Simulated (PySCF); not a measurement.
Match each property card to its molecule.

Structures:
1. `O=CO[C@@H]1C=C[C@@H]1F`
2. `C=CC1=C[P@H](=O)C=C1`
3. `Clc1csc2cc[nH]c12`
4. `C=CC(=O)C#N`
5. `F[C@@H]1C[C@H](F)S1`

Card P (geometry PBE0-D3(BJ)/def2-SVP):
* Rotational constants A, B, C: 4.829, 2.301, 1.855 GHz
* Static isotropic polarisability (B3LYP/def2-SVPD): 56.8 au
* Vertical ionisation energy (ΔSCF B3LYP/def2-SVPD): 9.86 eV
* Dipole moment (B3LYP/def2-SVPD): 2.83 D
* Lowest triplet excitation (Tamm–Dancoff) (TDA B3LYP/def2-SVPD): 4.58 eV
* Isotropic shieldings of nuclei other than C and H, by class (GIAO PBE0/pcSseg-1): 324 (2 F), 319 (1 S) ppm
* HOMO energy (B3LYP/def2-SVPD): -7.33 eV

Card Q (geometry GFN2-xTB):
- Rotational constants A, B, C: 5.297, 1.044, 0.907 GHz
- Static isotropic polarisability (PBE0/def2-SVPD): 97.0 au
- 13C chemical shifts (computed TMS as zero) by class (GIAO PBE0/pcSseg-1): 155.8 (1 C), 144.6 (1 C), 141.4 (1 C), 139.3 (1 C), 133.0 (1 C), 127.1 (1 C) ppm
- Strongest line among the 8 lowest singlet transitions (TDDFT PBE0/def2-SVPD): S5 at 5.87 eV (211 nm, f = 0.613)
- Lowest triplet excitation (Tamm–Dancoff) (TDA PBE0/def2-SVPD): 2.34 eV
- HOMO energy (PBE0/def2-SVPD): -7.16 eV
- Point group: C1

Card R (geometry GFN2-xTB):
- Rotational constants A, B, C: 1.830, 1.136, 0.701 GHz
- Static isotropic polarisability (wB97X-D/def2-SVPD): 105.6 au
- Isotropic shieldings of nuclei other than C and H, by class (GIAO PBE0/pcSseg-1): 118 (1 N), 373 (1 S), 795 (1 Cl) ppm
- Strongest line among the 8 lowest singlet transitions (TDDFT wB97X-D/def2-SVPD): S1 at 5.17 eV (240 nm, f = 0.255)
- Lowest triplet excitation (Tamm–Dancoff) (TDA wB97X-D/def2-SVPD): 3.49 eV

Card S (geometry GFN2-xTB):
- Rotational constants A, B, C: 3.966, 1.642, 1.351 GHz
- Static isotropic polarisability (PBE0/def2-SVPD): 63.2 au
- Isotropic shieldings of nuclei other than C and H, by class (GIAO PBE0/pcSseg-1): -108 (1 O), 113 (1 O), 385 (1 F) ppm
- Strongest line among the 6 lowest singlet transitions (TDDFT PBE0/def2-SVPD): S6 at 7.67 eV (162 nm, f = 0.130)
- Lowest singlet excitation (TDDFT PBE0/def2-SVPD): 5.92 eV (210 nm, f = 0.003)
- 13C chemical shifts (computed TMS as zero) by class (GIAO PBE0/pcSseg-1): 164.8 (1 C), 152.9 (1 C), 151.5 (1 C), 93.8 (1 C), 76.7 (1 C) ppm

Card T (geometry PBE0-D3(BJ)/def2-SVP):
* Rotational constants A, B, C: 9.130, 2.450, 1.932 GHz
* Static isotropic polarisability (B3LYP/def2-SVPD): 56.5 au
* Lowest triplet excitation (Tamm–Dancoff) (TDA B3LYP/def2-SVPD): 3.00 eV
* Dipole moment (B3LYP/def2-SVPD): 4.28 D
* Largest of the computed one-bond spin–spin couplings (means over like bonds) (B3LYP/pcJ-1): 13C–1H +174.6, 13C–1H +174.5, 13C–1H +174.0, 13C–13C +81.9, 13C–13C +78.6, 13C–13C +67.4, 17O–13C +28.8, 15N–13C -15.9 Hz
* Point group: Cs

All species are isolated and taken at one optimised geometry, non-relativistic unless stated; the electronic structure was computed with PySCF and density fitting. NMR classes are plain means over equivalent atoms (diastereotopic ones count apart unless rotation or inversion swaps them), as if these changed places fast.

Question: Which card belongs to which structure?

Answer: P = 5, Q = 2, R = 3, S = 1, T = 4. What ties each card to its structure:
- 1 (card S), C5H5FO2, monoisotopic mass 116.0 u, 8 heavy atoms: 5 C in 5 classes; the least shielded carbon (164.8 ppm) is an ester carbonyl carbon; an asymmetric top with C = 1.351 GHz; polarisability 63.2 au for 60 electrons.
- 2 (card Q), C6H7OP, monoisotopic mass 126.0 u, 8 heavy atoms: 6 C in 6 classes; the least shielded carbon (155.8 ppm) is a fully substituted alkene carbon; an asymmetric top with C = 0.907 GHz; polarisability 97.0 au for 66 electrons.
- 3 (card R), C6H4ClNS, monoisotopic mass 157.0 u, 9 heavy atoms: an asymmetric top with C = 0.701 GHz, the lowest such constant on the cards; polarisability 105.6 au for 80 electrons.
- 4 (card T), C4H3NO, monoisotopic mass 81.0 u, 6 heavy atoms: an asymmetric top with C = 1.932 GHz, the highest such constant on the cards; polarisability 56.5 au for 42 electrons; dipole 4.28 D.
- 5 (card P), C3H4F2S, monoisotopic mass 110.0 u, 6 heavy atoms: an asymmetric top with C = 1.855 GHz; polarisability 56.8 au for 56 electrons; dipole 2.83 D.

Wall-clock times: PBE0/pcSseg-1 NMR shielding (4 runs, 10 to 15 atoms), 10 to 54 s each; PBE0-D3(BJ)/def2-SVP geometry optimisation (2 runs, 9 to 10 atoms), 16 to 23 s each; B3LYP/pcJ-1 indirect spin-spin coupling (9 atoms), 24 s; TDDFT PBE0/def2-SVPD (2 runs, 13 to 15 atoms), 24 to 72 s each; TDDFT B3LYP/def2-SVPD (2 runs, 9 to 10 atoms), 33 to 63 s each; TDDFT wB97X-D/def2-SVPD (13 atoms), 51 s. They ran on one thread of various Arm Neoverse and Intel Xeon processors (where recorded). The times give a sense of scale, and aren't a controlled comparison. Some hosts were shared with other jobs, which can slow a run.
